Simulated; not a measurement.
Species: Ac VI. Configuration: [Hg] 6p4. Method: Dirac Kohn-Sham, PBE, spin-unpolarised, spherical densities, finite nucleus; open shells are shared between the two j in proportion to 2j + 1; Fermi nuclear charge, rms radius 5.6697 fm; computed with a radial shooting solver on a logarithmic mesh with Libxc functionals.

Normalised radial functions P(r) = r R(r) (large component), r in bohr:

r           5p1/2    5d3/2    6p1/2
0.002109   0.0429   0.0003   0.0186
0.002836   0.0583   0.0006   0.0254
0.003813   0.0801   0.0011   0.0348
0.005086   0.1094   0.0022   0.0475
0.006837   0.1503   0.0045   0.0653
0.009193   0.2040   0.0091   0.0887
0.01226    0.2673   0.0179   0.1162
0.01648    0.3360   0.0354   0.1460
0.02216    0.3879   0.0679   0.1684
0.02956    0.3864   0.1223   0.1675
0.03974    0.2821   0.2090   0.1217
0.05343    0.0402   0.3228   0.0161
0.07184   -0.2945   0.4288  -0.1293
0.09581   -0.5355   0.4471  -0.2323
0.1288    -0.4336   0.2754  -0.1833
0.1732     0.1113  -0.1165   0.0581
0.231      0.6949  -0.5320   0.3046
0.3106     0.6710  -0.6282   0.2619
0.4176    -0.1812  -0.1589  -0.1414
0.5569    -1.1216   0.6073  -0.4878
0.7488    -1.3666   1.1496  -0.3203
1.007     -0.8847   1.0988   0.3191
1.353     -0.3292   0.6608   0.8517
1.805     -0.0707   0.2615   0.8679
2.427     -0.0070   0.0596   0.5012
3.263     -0.0003   0.0069   0.1626
4.352     0.0000   0.0004   0.0276
5.851     0.0000   0.0000   0.0018

5p1/2: eigenvalue -255.40 eV, 3 radial nodes at r = 0.0555, 0.165, 0.397 bohr, <r> = 0.747 bohr, 90 % of the charge inside 1.07 bohr. 5d3/2: eigenvalue -132.07 eV, 2 radial nodes at r = 0.160, 0.445 bohr, <r> = 0.939 bohr, 90 % of the charge inside 1.37 bohr. 6p1/2: eigenvalue -70.079 eV, 4 radial nodes at r = 0.0553, 0.163, 0.382, 0.879 bohr, <r> = 1.70 bohr, 90 % of the charge inside 2.41 bohr.

The calculation behind this took 0.24 s of wall time on one thread (processor not recorded).
